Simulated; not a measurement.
Computed order of ionisation of protactinium. At each step one electron was removed from each of the four highest sub-shells of the ion before, moves of one valence electron (up to charge 6) and the configuration listed by NIST were tried, and the lowest configuration was kept. Code: a radial shooting solver on a logarithmic mesh with Libxc functionals. Model: scalar-relativistic Kohn-Sham, PBE, spin-polarised, spherical densities, finite nucleus; Fermi nuclear charge, rms radius of each element as measured or else 0.836 A^(1/3) + 0.57 fm. Open shells are filled with parallel spins first.

| species | lowest configuration found | NIST configuration | margin to the next tried (eV) | IE (eV) | NIST IE (eV) | kind |
|---|---|---|---|---|---|---|
| Pa | [Rn] 5f2 6d1 7s2 | same | 0.605 | 5.658 | 5.9 | semi-emp. |
| Pa+ | [Rn] 5f2 7s2 | same | 0.338 | 12.143 | 11.9 | semi-emp. |
| Pa2+ | [Rn] 5f3 | [Rn] 5f2 6d1 lies 0.449 eV higher | 0.039 | 18.719 | 18.6 | semi-emp. |
| Pa3+ | [Rn] 5f2 | same | 3.464 | 31.453 | 30.9 | semi-emp. |
| Pa4+ | [Rn] 5f1 | same | 6.911 | 45.617 | 44.3 | theory |
| Pa5+ | [Rn] | same | 16.603 | 76.098 | 72 | theory |
| Pa6+ | [Hg] 6p5 | same | 26.724 | 88.521 | 85 | theory |
| Pa7+ | [Hg] 6p4 | same | 27.645 | 101.13 | 99 | theory |
| Pa8+ | [Hg] 6p3 | same | 28.590 | 117.66 | 111 | theory |
| Pa9+ | [Hg] 6p2 | same | 25.869 | 131.19 | 137 | theory |
| Pa10+ | [Hg] 6p1 | same | 27.719 | 144.83 | 153 | theory |
| Pa11+ | [Hg] | same | 29.808 | 190.71 | 187 | theory |
| Pa12+ | [Xe] 4f14 5d10 6s1 | same | 65.740 | 208.19 | 203 | theory |
| Pa13+ | [Xe] 4f14 5d10 | same | 67.483 | 295.86 | 292 | theory |

Reference values: NIST Atomic Spectra Database (exp. = measured, semi-emp. = semi-empirical, theory = theoretical value adopted there). Open shells are spherical and high-spin; term and fine-structure splittings are not resolved. Spin-orbit splitting is averaged out at the scalar-relativistic level.

Beside tabulated values, note that scalar-relativistic runs lack spin-orbit coupling.

Cost: 15 timed runs behind this needed 0.24 to 4.2 s of wall time each (median 0.28 s), on one thread (processor not recorded).
